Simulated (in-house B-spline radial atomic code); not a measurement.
Configurations of At+, with energies counted from [Xe] 4f14 5d10 6s2 (6p1/2)2 (6p3/2)2. Method: Dirac-Hartree-Fock, average of each configuration as written, Fermi nucleus of rms radius 5.53912 fm. Calculated with a B-spline radial code for spherical atoms. Energies include first-order Breit, QED and recoil terms.

Occupations are held fixed; configurations that lie above the ionisation limit could autoionise.

| configuration | E - E(ref) (eV) | highest orbital | its <r> (bohr) |
| --- | --- | --- | --- |
| [Xe] 4f14 5d10 6s2 (6p1/2)2 (6p3/2)1 (9p1/2)1 | 14.572 | 9p1/2 | 18.22 |
| [Xe] 4f14 5d10 6s1 (6p3/2)4 (10g7/2)1 | 39.754 | 10g7/2 | 69.94 |
| [Xe] 4f14 (5d3/2)4 (5d5/2)5 6s2 (6p3/2)4 8s1 | 57.753 | 8s1/2 | 9.571 |
| [Kr] (4d3/2)4 (4d5/2)5 4f14 5s2 5p6 5d10 6s2 (6p1/2)1 (6p3/2)4 | 506.09 | 6p3/2 | 2.442 |
| [Kr] (4d3/2)3 (4d5/2)6 4f14 5s2 5p6 5d10 6s2 (6p3/2)4 (10g7/2)1 | 556.16 | 10g7/2 | 69.95 |

Order these further configurations by energy, lowest first.
A. [Xe] (4f5/2)5 (4f7/2)8 5d10 6s2 (6p1/2)2 (6p3/2)2 7s1
B. [Xe] 4f14 5d10 (5g7/2)1 6s2 (6p1/2)2 (6p3/2)1
C. [Xe] 4f14 5d10 6s1 (6p3/2)4 (6g7/2)1
D. [Xe] 4f14 5d10 6s1 (6p3/2)4 (7p1/2)1
E. [Kr] (4d3/2)4 (4d5/2)5 4f14 5s2 5p6 5d10 6s2 (6p1/2)1 (6p3/2)3 (7d3/2)1

B (14.597 eV), D (33.912 eV), C (38.786 eV), A (213.8 eV), E (520.8 eV).

How far above the reference does [Xe] 4f14 5d10 6s2 (6p1/2)1 (6p3/2)3 lie?

3.1142 eV; its least bound orbital is 6p3/2 with <r> = 2.566 bohr.

Run times: 11 timed runs behind this took 1.8 to 9.4 s of wall time each (median 2.1 s), on one thread (processor not recorded).
